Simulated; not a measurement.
C₃HF₉O₃Si, SMILES `FC(F)(F)O[SiH](OC(F)(F)F)OC(F)(F)F`, relaxed with RKS PBE-D4/def2-SVP in the Gaussian-basis code of the program from a rough embedded geometry. The force threshold is 0.03 eV/Å; the program also tests the step.

Total charge 0; spin multiplicity 1.

Start:

```xyz
17

F     2.415    0.979    1.076
C     1.617    0.389    1.970
F     2.369   -0.089    3.006
F     0.709    1.328    2.398
O     0.910   -0.666    1.372
Si   -0.105   -0.289    0.150
O    -1.640   -0.001    0.746
C    -2.406    0.954    0.055
F    -2.535    0.633   -1.191
F    -1.815    2.180    0.211
F    -3.599    1.019    0.661
O    -0.193   -1.526   -0.918
C     0.791   -1.472   -1.990
F     0.635   -2.579   -2.712
F     0.470   -0.368   -2.770
F     1.997   -1.404   -1.538
H     0.379    0.912   -0.527
```

| step | energy (eV) | largest force (eV/Å) | largest move (Å) |
| --- | --- | --- | --- |
| 1 | -41537.4542 | 3.659 | 0.000 |
| 2 | -41537.8953 | 2.189 | 0.115 |
| 3 | -41538.1518 | 0.439 | 0.200 |
| 4 | -41538.1804 | 0.262 | 0.081 |
| 5 | -41538.1988 | 0.108 | 0.086 |
| 6 | -41538.2117 | 0.044 | 0.091 |
| 7 (rejected) | -41538.1875 | 0.657 | 0.180 |
| 8 | -41538.2144 | 0.077 | 0.040 |
| 9 | -41538.2168 | 0.178 | 0.098 |
| 10 | -41538.2185 | 0.066 | 0.013 |
| 11 | -41538.2204 | 0.016 | 0.043 |
| 12 | -41538.2208 | 0.146 | 0.109 |
| 13 | -41538.2225 | 0.039 | 0.021 |
| 14 | -41538.2233 | 0.014 | 0.025 |
| 15 | -41538.2240 | 0.034 | 0.051 |
| 16 | -41538.2242 | 0.048 | 0.041 |
| 17 | -41538.2244 | 0.027 | 0.004 |

End:

```xyz
17

F     2.876    0.721    1.554
C     1.697    0.342    2.084
F     1.931   -0.312    3.223
F     0.996    1.471    2.367
O     1.012   -0.459    1.229
Si    0.020    0.048   -0.027
O    -1.502    0.234    0.660
C    -2.527    0.961    0.148
F    -2.545    0.898   -1.209
F    -2.419    2.260    0.490
F    -3.687    0.492    0.613
O    -0.115   -1.278   -1.048
C     0.717   -1.585   -2.075
F     0.663   -2.894   -2.322
F     0.371   -0.919   -3.195
F     2.002   -1.249   -1.784
H     0.511    1.269   -0.709
```

Run time 13 s (10 threads of an AMD EPYC 7R13 on a shared host and a whole NVIDIA H100 80 GB); peak host memory 0.9 GiB.
